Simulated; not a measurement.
Input (B3LYP-D3(BJ)/def2-TZVP):

Input:
```yaml
crystal:
  periodic: [false, false, false]
  atoms:
    - {symbol: Hg, position_ang: [0.01256578, 0.02347810, -0.00734857]}
    - {symbol: Br, position_ang: [-0.22589677, 1.94013805, -1.47132239]}
    - {symbol: Br, position_ang: [0.25469740, -1.89541354, 1.49763020]}
basis:
  gaussian:
    orbitals: def2-TZVP
hamiltonian:
  xc: b3lyp
  dispersion: d3bj
total_charge: -1
magnetization: {spin_polarized: true, initial_magnetization: 1}
relax: {f_tol: 0.002, max_steps: 150}
```

End of the output:

```
the calculation of the forces begins
reference -144276.67969232 eV, -5302.0701844469 hartree; 46, 45 occupied and 93, 94 virtual orbitals, 1093 factors
relax step  10: F+E_penalty+E_count = -144276.84462374 eV  Δ(F+E_penalty+E_count) = -3.261e-6 eV  max|allowed force component| = 3.038e-5 eV/Å  Δτ_max = 0.0057 Å  (28 SCF iters, accepted)
integrals: 0.10 GiB planned
1093 factors; integrals over basis functions are off by at most 7.8e-4 eV
mean field: 1.42 GiB planned
mean field evaluation 96: about -144276.6231 eV, gradient 1.7e-1 eV
mean field -144276.67947160 eV, -5302.0701763357 hartree, gradient 2.5e-5 eV, S^2 0.752952; 1 other end points of the search recorded, 0 dependent functions left out
the calculation of the forces begins
reference -144276.67969232 eV, -5302.0701844469 hartree; 46, 45 occupied and 93, 94 virtual orbitals, 1093 factors
Total energy: -144276.84484445 eV, -5302.0762536758 hartree
Atom 0 at    -0.001379    -0.267492    -0.366205 Å, force     0.000001     0.000024     0.000029 eV/Å
Atom 1 at    -0.246658     2.307083    -1.463141 Å, force     0.000002    -0.000030    -0.000001 eV/Å
Atom 2 at     0.289404    -1.971388     1.848306 Å, force    -0.000003     0.000006    -0.000028 eV/Å
Dipole moment:    -0.010665    -0.204057    -0.261922 e Å
```
